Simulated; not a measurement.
The same redistribution along the group B, Al, Ga, In.

Gas-phase electronic energies from the program, PBE0-D4/def2-TZVP geometries. CBS: MP2 limit from def2 TZ/QZ plus the TZ coupled-cluster correction, frozen cores. This one scheme is used for every species. Double bonds are as drawn, so ΔE can hold a change between cis and trans. def2 core potentials past Kr. For Ga, In outer-core shells are correlated without core-valence functions, which leaves a few kJ/mol of doubt a bond. Scalar relativity is left out up to krypton. One conformer a species, not always the lowest.

Task: Order these by ΔE at CCSD(T)/CBS, lowest first. (An estimate is asked.)
A. `[NH2][Al]([NH2])[OH]` + `C/C(N)=C\[SiH3]` → `[CH3][Al]([NH2])[OH]` + `NC(N)=C[SiH3]`
B. `NB(N)O` + `C/C(N)=C\[SiH3]` → `CB(N)O` + `NC(N)=C[SiH3]`
C. `[NH2][Ga]([NH2])[OH]` + `C/C(N)=C\[SiH3]` → `[CH3][Ga]([NH2])[OH]` + `NC(N)=C[SiH3]`
D. `[NH2][In]([NH2])[OH]` + `C/C(N)=C\[SiH3]` → `[CH3][In]([NH2])[OH]` + `NC(N)=C[SiH3]`

Result: D (+14.3 kJ/mol), C (+32.3 kJ/mol), B (+68.6 kJ/mol), A (+79.3 kJ/mol).

Largest T1 diagnostic: 0.015, for `[NH2][In]([NH2])[OH]`.

Wall-clock times of runs on species here: PBE0-D4/def2-TZVP vibrational analysis (9 runs), 79 s to 7.2 min each. They ran on 2 to 4 threads of various AMD EPYC, Arm Neoverse and Intel Xeon processors (where recorded). Some shared hosts; development build.
